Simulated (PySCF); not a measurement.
**Er(HCOO)3 at several levels of theory**

Computed with PySCF 2.14.0 (density fitting, no spin-orbit coupling) at the geometry relaxed with PBE:

```xyz
13
Er(HCOO)3 (singlet in the valence; each metal's 4f electrons, 11 of them, lie in its core potential, out of spins and levels)
Er    0.0000    0.0000    0.0000
O     2.0282    0.2396    1.0863
O     2.0282   -0.2395   -1.0863
C     2.6532    0.0000    0.0000
H     3.7726    0.0000    0.0000
O    -1.2216    1.6367    1.0863
O    -0.8067    1.8762   -1.0863
C    -1.3266    2.2977    0.0000
H    -1.8864    3.2672    0.0000
O    -0.8066   -1.8762    1.0863
O    -1.2215   -1.6367   -1.0863
C    -1.3266   -2.2978    0.0000
H    -1.8863   -3.2672    0.0000
```

```tsv
level	basis	state	HOMO (eV)	gap (eV)	charge on Er1 (e)	population of f-type functions on Er1 (polarisation alone where 4f lies in the core)	dipole about the centre of mass (D)	largest force component (eV/Å)
PBE	Er lcecp-1-SVP with ECP57, O def2-SVP, C def2-SVP, H def2-SVP	singlet	-7.31	5.24	0.95	0.06	0.00	0.02
PBE	Er lcecp-1-TZVP with ECP57, O def2-TZVP, C def2-TZVP, H def2-TZVP	singlet	-7.35	5.25	1.37	0.08	0.00	0.34
```

In the lcecp rows the 4f levels are missing from HOMO and gap, and the state counts the valence alone.

Charges are Mulliken's, which hang on the basis. The relaxation used the grid (50, 194), these runs (75, 302) or, all-electron (x2c bases, spin-free X2C Hamiltonian), (99, 590).

Q: Order these levels, in the first row's basis, by the HOMO–LUMO gap they give here, smallest first.
A. BP86
B. HF
C. TPSSh
D. B3LYP

A: A (5.27 eV), C (6.63 eV), D (7.50 eV), B (15.41 eV).

Q: And their other results?

A: 
| level | state | HOMO (eV) | gap (eV) | charge on Er1 (e) | population of f-type functions on Er1 (polarisation alone where 4f lies in the core) | dipole about the centre of mass (D) | largest force component (eV/Å) |
| --- | --- | --- | --- | --- | --- | --- | --- |
| HF | singlet | -13.04 | 15.41 | 1.65 | 0.06 | 0.00 | 2.57 |
| BP86 | singlet | -7.42 | 5.27 | 0.98 | 0.06 | 0.00 | 0.11 |
| B3LYP | singlet | -8.75 | 7.50 | 1.09 | 0.06 | 0.00 | 0.68 |
| TPSSh | singlet | -8.09 | 6.63 | 1.15 | 0.06 | 0.00 | 0.49 |

In the first row's basis the gap widens with exact exchange: 5.2 to 5.3 eV for PBE, BP86 (none); 6.6 to 7.5 eV for TPSSh, B3LYP (a fixed share); 15.4 eV for Hartree–Fock (rising or full at long range).

An lcecp potential fixes the number of 4f electrons, so in runs with it no electron can move into or out of that shell.

Run times: 6 timed runs behind this (inputs of 13 atoms) needed 7.8 to 78 s of wall time each (median 20 s), on 4 threads of AMD EPYC 7R43 (Zen 3). The hosts were shared, so the times are rough.
